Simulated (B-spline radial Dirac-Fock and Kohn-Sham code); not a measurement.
## Binding energies of Fm⁺

System: the Fm⁺ ion in the configuration [Rn] 5f12 7s1; nuclear rms radius 5.8852 fm (A = 257).

These are calculated numbers from a radial atomic solver; the model is Dirac-Fock (average of configuration) total-energy differences with a finite nucleus, the Breit interaction including its frequency dependence, and self-energy and vacuum-polarisation corrections. No correlation. Energies are counted from the vacuum level. Subshells whose hole state is unreliable or did not converge are left out.

All terms are in eV, carry their sign (relaxation lowers the binding energy) and add up to the binding energy; ⟨r⟩ is the mean radius of the orbital in the initial state.

| subshell | −ε (Koopmans) | relaxation | Breit | self-energy | vacuum polarisation | binding energy | ⟨r⟩ (bohr) |
| --- | --- | --- | --- | --- | --- | --- | --- |
| 1s | 143037.9 | -115.96 | -645.21 | -483.81 | 137.63 | 141930.6 | 0.012 |
| 2s | 27810.8 | -70.57 | -83.86 | -84.08 | 23.44 | 27595.7 | 0.049 |
| 2p1/2 | 26876.0 | -77.07 | -139.11 | -11.24 | 3.77 | 26652.4 | 0.040 |
| 2p3/2 | 21024.1 | -69.10 | -68.81 | -7.86 | -0.65 | 20877.7 | 0.051 |
| 3s | 7299.4 | -41.92 | -17.25 | -19.77 | 5.57 | 7226.0 | 0.129 |
| 3p1/2 | 6871.2 | -43.77 | -28.91 | -3.20 | 1.00 | 6796.3 | 0.121 |
| 3p3/2 | 5481.4 | -39.34 | -13.37 | -2.18 | -0.21 | 5426.3 | 0.141 |
| 3d3/2 | 4820.7 | -43.41 | -12.39 | 1.13 | -0.23 | 4765.8 | 0.121 |
| 3d5/2 | 4555.4 | -42.02 | -8.23 | 0.48 | -0.21 | 4505.4 | 0.127 |
| 4s | 1999.7 | -21.75 | -4.20 | -5.44 | 1.54 | 1969.8 | 0.279 |
| 4p1/2 | 1800.1 | -22.03 | -7.14 | -0.79 | 0.27 | 1770.4 | 0.276 |
| 4p3/2 | 1418.5 | -19.66 | -2.82 | -0.52 | -0.07 | 1395.4 | 0.314 |
| 4d3/2 | 1104.8 | -20.14 | -2.25 | 0.34 | -0.07 | 1082.7 | 0.308 |
| 4d5/2 | 1036.6 | -19.47 | -1.21 | 0.18 | -0.07 | 1016.1 | 0.318 |
| 5s | 480.7 | -10.33 | -1.02 | -1.44 | 0.41 | 468.3 | 0.572 |
| 5p1/2 | 396.4 | -9.96 | -1.68 | -0.17 | 0.06 | 384.6 | 0.589 |
| 5p3/2 | 298.6 | -8.42 | -0.55 | -0.10 | -0.02 | 289.5 | 0.668 |
| 5d3/2 | 173.1 | -7.44 | -0.33 | 0.10 | -0.02 | 165.4 | 0.733 |
| 5d5/2 | 158.2 | -6.96 | -0.10 | 0.06 | -0.02 | 151.1 | 0.761 |
| 5f | 19.05 | -4.07 | 0.11 | 0.05 | -0.01 | 15.13 | 1.116 |
| 6p1/2 | 50.78 | -2.14 | -0.27 | -0.02 | 0.01 | 48.36 | 1.409 |
| 6p3/2 | 34.44 | -1.38 | -0.06 | 0.00 | -0.01 | 33.00 | 1.689 |
| 7s | 11.62 | -0.05 | -0.01 | -0.03 | 0.01 | 11.53 | 3.701 |

For the deepest level, K (1s), the Breit terms make up -0.455 % of the binding energy, QED -0.244 % and orbital relaxation -0.082 %.

Going to the tabulated ground configuration of the next ion removes an electron from Q1 (7s), computed at 11.53 eV. NIST lists 12.4 ± 0.4 eV as the ionisation energy of this species (semi-empirical), +0.87 eV from the computed value. Where a p, d or f shell is open in either ion the computed value averages over both j values and all terms, while the table refers to the lowest levels; that difference holds spin-orbit splitting (largest in heavy or highly charged ions), term energies where several electrons share open shells, and correlation, and it can reach 10 % or more.
